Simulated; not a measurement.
The platinum ion Pt2+, 76 electrons, occupied as [Xe] 4f14 5d7.75 6s0.25 (fractional occupations, a model configuration). Method: scalar-relativistic Kohn-Sham, r2SCAN, spin-polarised, spherical densities, finite nucleus; open shells are filled with parallel spins first (spin-orbit coupling, left out, can overturn this in heavy ions); meta-GGA in the generalised Kohn-Sham scheme; Fermi nuclear charge, rms radius 5.427 fm; computed with a radial shooting solver on a logarithmic mesh with Libxc functionals.

Unscreened Slater integrals over Kohn-Sham orbitals (cm^-1). They are taken over the spin-up orbitals.

integral,value
"F0(6s,6s)",80958
"F0(6s,5d)",94451
"G2(6s,5d)",23424
"F0(6s,5p)",99824
"G1(6s,5p)",8147.3
"F0(6s,4f)",106460
"G3(6s,4f)",3296.5
"F0(5d,5d)",129470
"F2(5d,5d)",67128
"F4(5d,5d)",44388
"F0(5d,5p)",148030
"F2(5d,5p)",72910
"G1(5d,5p)",87465
"G3(5d,5p)",54068
"F0(5d,4f)",167950
"F2(5d,4f)",38647
"F4(5d,4f)",17911
"G1(5d,4f)",12689
"G3(5d,4f)",11883
"G5(5d,4f)",9488.9
"F0(5p,5p)",179070
"F2(5p,5p)",96560
"F0(5p,4f)",220660
"F2(5p,4f)",68426
"G2(5p,4f)",26446
"G4(5p,4f)",22217
"F0(4f,4f)",389300
"F2(4f,4f)",192660
"F4(4f,4f)",122540
"F6(4f,4f)",88651

Derived for the open shells (J is the average intra-shell exchange parameter used in DFT+U). 5d: Racah B = F2/49 - 5 F4/441 = 866.7 cm^-1, C = 35 F4/441 = 3523 cm^-1, C/B = 4.06, F4/F2 = 0.661, J = (F2 + F4)/14 = 7965 cm^-1.

Timing: the calculation behind this took 0.23 s of wall time on one thread (processor not recorded).
